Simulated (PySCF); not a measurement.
Screening by computed properties: pick the candidate that meets the target.

All species are isolated and taken at one optimised geometry, non-relativistic unless stated. Electronic properties by PySCF.

Dipoles, sizes and rotational constants follow the conformer. The torsions of the flexible species, by atom-mapped SMILES:
- `[CH3:1][N:2]([CH3:3])[c:4]1[o:5][cH:6][c:7]([SiH3:8])[p:9]1`: C1–N2–C4–O5 18°
- `[CH3:1][CH2:2][CH2:3][B@H-:4]([NH3+:5])[CH:6]([CH3:7])[CH3:8]`: C1–C2–C3–B4 -178°, C2–C3–B4–N5 -65°, C3–B4–C6–C7 54°
- `[BH3-:1][N+:2]([CH3:3])([CH3:4])[CH2:5][CH:6]([CH3:7])[CH3:8]`: B1–N2–C5–C6 -65°, N2–C5–C6–C7 136°
- `[F:1][B:2]([F:3])[c:4]1[cH:5][cH:6][cH:7][c:8]([Br:9])[cH:10]1`: F1–B2–C4–C5 180°
- `[CH3:1][C:2]1=[CH:3][P:4]1[CH2:5][CH2:6][C:7]([F:8])([F:9])[F:10]`: C3–P4–C5–C6 66°, P4–C5–C6–C7 179°, C5–C6–C7–F8 59°
- `[CH3:1][CH:2]([CH3:3])[BH2-:4][N+:5]([CH3:6])([CH3:7])[CH3:8]`: C1–C2–B4–N5 95°, C2–B4–N5–C6 66°

Question: Wanted: smallest rotational constant between 0.5 GHz and 1 GHz (PBE0-D3(BJ)/def2-SVP) and HOMO energy above -8.2 eV (CAM-B3LYP/def2-SVPD), at PBE0-D3(BJ)/def2-SVP geometries. Which candidate meets both?
A. `CC1=CP1CCC(F)(F)F`
B. `Brc1cc(B(F)F)ccc1`
C. `[BH3-][N+](C)(C)CC(C)C`
D. `CCC[B@H-]([NH3+])C(C)C`
E. `c1([SiH3])pc(N(C)C)oc1`

Answer: E. Computed values:
| species | smallest rotational constant | HOMO energy |
| --- | --- | --- |
| Brc1cc(B(F)F)ccc1 | 0.358 GHz | -8.62 eV |
| CC1=CP1CCC(F)(F)F | 0.462 GHz | -7.96 eV |
| c1([SiH3])pc(N(C)C)oc1 | 0.548 GHz | -6.63 eV |
| CCC[B@H-]([NH3+])C(C)C | 0.808 GHz | -8.41 eV |
| [BH3-][N+](C)(C)CC(C)C | 1.134 GHz | -9.00 eV |

Question: Wanted: lowest triplet excitation (Tamm–Dancoff) below 5 eV (TDA CAM-B3LYP/def2-SVPD) and electronic spatial extent ⟨r²⟩ about the centre of nuclear charge above 2500 bohr² (CAM-B3LYP/def2-SVPD), at PBE0-D3(BJ)/def2-SVP geometries. Which candidate meets both?
A. `c1cc(cc(c1)B(F)F)Br`
B. `CC1=CP1CCC(F)(F)F`
C. `CCC[B@H-]([NH3+])C(C)C`
D. `CN(C)c1occ([SiH3])p1`
E. `CC(C)[BH2-][N+](C)(C)C`
F. `[BH3-][N+](C)(C)CC(C)C`

Answer: A. Computed values:
```csv
species,lowest triplet excitation (Tamm–Dancoff),electronic spatial extent ⟨r²⟩ about the centre of nuclear charge
CN(C)c1occ([SiH3])p1,3.11 eV,2059 bohr²
c1cc(cc(c1)B(F)F)Br,3.77 eV,2564 bohr²
CC1=CP1CCC(F)(F)F,4.18 eV,2346 bohr²
CCC[B@H-]([NH3+])C(C)C,6.17 eV,1615 bohr²
CC(C)[BH2-][N+](C)(C)C,6.95 eV,1325 bohr²
[BH3-][N+](C)(C)CC(C)C,7.43 eV,1264 bohr²
```

Question: Wanted: dipole moment between 2.6 D and 4.4 D (CAM-B3LYP/def2-SVPD) and lowest singlet excitation below 4.8 eV (TDDFT CAM-B3LYP/def2-SVPD), at PBE0-D3(BJ)/def2-SVP geometries. Which candidate meets both?
A. `[BH3-][N+](C)(C)CC(C)C`
B. `CC1=CP1CCC(F)(F)F`
C. `c1cc(cc(c1)B(F)F)Br`
D. `CCC[B@H-]([NH3+])C(C)C`
E. `CN(C)c1occ([SiH3])p1`
F. `CC(C)[BH2-][N+](C)(C)C`

Answer: E. Computed values:
| species | dipole moment | lowest singlet excitation |
| --- | --- | --- |
| c1cc(cc(c1)B(F)F)Br | 2.07 D | 4.86 eV |
| CC1=CP1CCC(F)(F)F | 3.05 D | 5.24 eV |
| CN(C)c1occ([SiH3])p1 | 3.33 D | 4.70 eV |
| CCC[B@H-]([NH3+])C(C)C | 4.13 D | 6.25 eV |
| [BH3-][N+](C)(C)CC(C)C | 4.66 D | 7.61 eV |
| CC(C)[BH2-][N+](C)(C)C | 5.10 D | 7.08 eV |

Wall time of the runs with 14 to 26 atoms in the input: PBE0-D3(BJ)/def2-SVP geometry optimisation (5 runs), 81 s to 4.6 min each; TDDFT CAM-B3LYP/def2-SVPD (6 runs), 2.6 to 6.3 min each. They ran on one thread of various Arm Neoverse and Intel Xeon processors. The times give a sense of scale, and aren't a controlled comparison. The hosts were shared, so the times are rough.
